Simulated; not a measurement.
A set of 12 reactions (substitution), with CCSD(T)/CBS values in kJ/mol:

```csv
reaction,ΔE
`FC(F)(F)COBCl` + `OBCl` → `FC(F)(F)OBCl` + `COBCl`,31.2
`[OH][GaH][CH]=S` + `OC=S` → `S=COC=S` + `[OH][GaH2]`,40.2
`FCN[SiH3]` + `S[SiH2]Cl` → `FCS[SiH2]Cl` + `N[SiH3]`,12.3
`C[O][In]([Cl])[Br]` + `N=C(O)O` → `COC(=N)O` + `[OH][In]([Cl])[Br]`,-20.9
`CCC(Cl)CCl` + `[SiH3][TeH]` → `[SiH3][Te]CCl` + `CCCCl`,22.0
`[CH3][Mg][F]` + `[OH][W]([OH])([OH])([OH])=[S]` → `C[O][W]([OH])([OH])([OH])=[S]` + `[F][MgH]`,68.5
`COCCO` + CH₃SH → `COCSC` + CH₃OH,14.0
`C#CCOCF` + `C=CC(=O)O` → `C#CCOC(=O)C=C` + `OCF`,4.7
`C/N=C\[SiH2]S` + `[AlH2][SeH]` → `C/N=C\[Se][AlH2]` + `[SiH3]S`,17.0
`C=[CH][AlH][NH2]` + `N=O` → `C=CN=O` + `[NH2][AlH2]`,7.2
`C[NH][AlH2]` + `CCN` → `CCNC` + `[NH2][AlH2]`,-17.0
`C=CC(C)=O` + `COCO` → `COCOC(C)=O` + `C=C`,-27.1
```

Calculated with an electronic-structure code (gas phase, PBE0-D4/def2-TZVP geometries, no zero-point term in ΔE). CCSD(T)/CBS is the MP2 limit (def2-TZVPP, def2-QZVPP) plus CCSD(T) − MP2 in def2-TZVPP, frozen cores. This one scheme is used for every species. Double bonds are as drawn, so ΔE can hold a change between cis and trans. Functionals use def2-TZVPP. B3LYP here is the variant with VWN-RPA as its local correlation; programs differ in this. Elements past krypton have def2 core potentials. For Br, Ga, In, Mg, Se, Te, W outer-core shells are correlated without core-valence functions, which leaves a few kJ/mol of doubt a bond. Scalar relativity is left out up to krypton. Each species was taken in one conformer, which may not be the lowest.

Task: Give the mean, mean absolute and largest difference (level minus CCSD(T)/CBS, kJ/mol) for: PBE-D4, r2SCAN-D4, PBE0-D4, ωB97X-V, ωB97M-V, r2SCAN, B3LYP, HF/def2-TZVPP, MP2/def2-TZVPP, SCS-MP2/def2-TZVPP, CCSD/def2-TZVPP, CCSD(T)/def2-TZVPP, SCS-MP2/def2-QZVPP, HF/CBS(def2). (Best estimate.)

Result: Computed: 
```json
{"level": "PBE-D4", "mean": "-5.1", "mean absolute": "6.1", "largest": "-20.4"}
{"level": "r2SCAN-D4", "mean": "-4.9", "mean absolute": "5.9", "largest": "-21.1"}
{"level": "PBE0-D4", "mean": "-3.0", "mean absolute": "4.3", "largest": "-14.9"}
{"level": "ωB97X-V", "mean": "-2.5", "mean absolute": "5.2", "largest": "-13.7"}
{"level": "ωB97M-V", "mean": "-1.2", "mean absolute": "3.6", "largest": "-11.1"}
{"level": "r2SCAN", "mean": "-4.6", "mean absolute": "5.8", "largest": "-20.7"}
{"level": "B3LYP", "mean": "-3.3", "mean absolute": "5.2", "largest": "-16.3"}
{"level": "HF/def2-TZVPP", "mean": "-0.7", "mean absolute": "7.9", "largest": "-18.4"}
{"level": "MP2/def2-TZVPP", "mean": "-1.6", "mean absolute": "2.3", "largest": "-8.2"}
{"level": "SCS-MP2/def2-TZVPP", "mean": "-1.5", "mean absolute": "2.5", "largest": "-7.9"}
{"level": "CCSD/def2-TZVPP", "mean": "0.9", "mean absolute": "3.6", "largest": "6.5"}
{"level": "CCSD(T)/def2-TZVPP", "mean": "-0.5", "mean absolute": "3.0", "largest": "-7.2"}
{"level": "SCS-MP2/def2-QZVPP", "mean": "-1.2", "mean absolute": "1.6", "largest": "-4.8"}
{"level": "HF/CBS(def2)", "mean": "-1.0", "mean absolute": "7.9", "largest": "-19.0"}
```

The largest T1 diagnostic in the set is 0.022, for `[OH][W]([OH])([OH])([OH])=[S]` (customary mark 0.02).

CCSD(T)/CBS is a level of theory with its own doubt, and the functionals carry their triple-zeta basis error, so these figures describe this set and don't rank the functionals.

Wall times of runs on species here (3 to 15 atoms): PBE-D4/def2-TZVPP single point (47 runs), 0.4 to 40 s each on 2 to 4 threads, plus one NVIDIA H100 GPU for 6 of the runs; r2SCAN-D4/def2-TZVPP single point (47 runs), 0.65 to 21 s each on 2 to 4 threads, plus one NVIDIA H100 GPU for 6 of the runs; wB97X-V/def2-TZVPP single point (47 runs), 0.9 to 27 s each on 2 to 4 threads, plus one NVIDIA H100 GPU for 6 of the runs; MP2/def2-QZVPP single point (35 runs), 4.3 to 34 s each on 2 to 4 threads, plus one NVIDIA H100 GPU for 9 of the runs; PBE0-D4/def2-TZVP relaxation (47 runs), 2.2 s to 2.1 min each on 2 to 4 threads, plus one NVIDIA H100 GPU for 9 of the runs; PBE0-D4/def2-TZVP vibrational analysis (36 runs), 4.3 s to 3.3 min each on 2 to 4 threads, plus one NVIDIA H100 GPU for 3 of the runs. They ran on various AMD EPYC, Arm Neoverse and Intel Xeon processors (where recorded). Some hosts and some GPUs were shared with other jobs. The program was a development build.
